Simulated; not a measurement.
Results of a calculation; reference values are marked as such.
Am2+, 93 electrons, occupied as [Rn] 5f7.

Code: a radial shooting solver on a logarithmic mesh with Libxc functionals. Model: scalar-relativistic Kohn-Sham, LDA (Slater exchange, Perdew-Wang correlation), spin-polarised, spherical densities, finite nucleus; open shells are filled with parallel spins first (spin-orbit coupling, left out, can overturn this in heavy ions); Fermi nuclear charge, rms radius 5.9048 fm.

Energy parts (hartree):
total: -30350.7920
kinetic: 36125.8976
electron-nucleus: -77202.8250
Hartree: 11211.5715
exchange-correlation: -485.4360

Orbitals (lengths in bohr, moments of r in powers of bohr; <r^-3> diverges for s and p1/2):
| orbital | occ. | eigenvalue (hartree) | <1/r> | <r^-3> |
|---|---|---|---|---|
| 1s down | 1 | -4605.475 | 129.8 | - |
| 1s up | 1 | -4605.475 | 129.8 | - |
| 2s up | 1 | -872.3259 | 30.64 | - |
| 2s down | 1 | -872.3245 | 30.64 | - |
| 2p up | 3 | -717.2790 | 25.16 | 54460 |
| 2p down | 3 | -717.2777 | 25.16 | 54460 |
| 3s up | 1 | -222.8635 | 11.27 | - |
| 3s down | 1 | -222.8375 | 11.27 | - |
| 3p up | 3 | -180.1380 | 9.734 | 13370 |
| 3p down | 3 | -180.1110 | 9.735 | 13380 |
| 3d up | 5 | -144.6960 | 8.999 | 1444 |
| 3d down | 5 | -144.6743 | 8.999 | 1444 |
| 4s up | 1 | -58.13770 | 4.931 | - |
| 4s down | 1 | -58.11837 | 4.930 | - |
| 4p up | 3 | -44.18832 | 4.303 | 3579 |
| 4p down | 3 | -44.17042 | 4.302 | 3579 |
| 4d up | 5 | -30.73333 | 3.887 | 354.3 |
| 4d down | 5 | -30.71369 | 3.887 | 354.3 |
| 4f up | 7 | -16.69618 | 3.548 | 80.32 |
| 4f down | 7 | -16.66865 | 3.548 | 80.33 |
| 5s up | 1 | -13.47178 | 2.250 | - |
| 5s down | 1 | -13.38467 | 2.257 | - |
| 5p up | 3 | -9.08142 | 1.931 | 880.5 |
| 5p down | 3 | -8.97157 | 1.938 | 888.4 |
| 5d up | 5 | -4.62583 | 1.608 | 71.63 |
| 5d down | 5 | -4.49504 | 1.615 | 72.43 |
| 6s up | 1 | -2.42140 | 0.9568 | - |
| 6s down | 1 | -2.29288 | 0.9464 | - |
| 6p up | 3 | -1.38468 | 0.7509 | 137.8 |
| 6p down | 3 | -1.28688 | 0.7337 | 129.6 |
| 5f up | 7 | -0.64256 | 1.028 | 7.379 |
| 5f down | 0 | -0.51505 | 0.9985 | 7.032 |

The highest occupied level is 5f up at -17.485 eV. Summed over all electrons, <r^2> = 55.92 bohr^2, which gives a Langevin (diamagnetic) susceptibility term of -44.3 x 10^-6 cm^3/mol. The spin density at the nucleus is -22.21 e/bohr^3 (1s 0.03, 2s -3.48, 3s -15.50, 4s 11.47, 5s -66.18, 6s 51.43). The electron density at the nucleus is 8.713e+06 e/bohr^3 (large components only). Spin moment in Bohr magnetons: 7. The density falls to 0.001 e/bohr^3 at r = 3.68 bohr. For comparison, the ionisation energy in NIST's Atomic Spectra Database is 21.7 eV (semi-empirical). In exact Kohn-Sham theory the highest level is minus the ionisation energy, but local and semilocal functionals leave it too shallow, through self-interaction and a potential that decays too fast; potentials with the right tail come closer.

The calculation behind this took 0.37 s of wall time on one thread (processor not recorded).
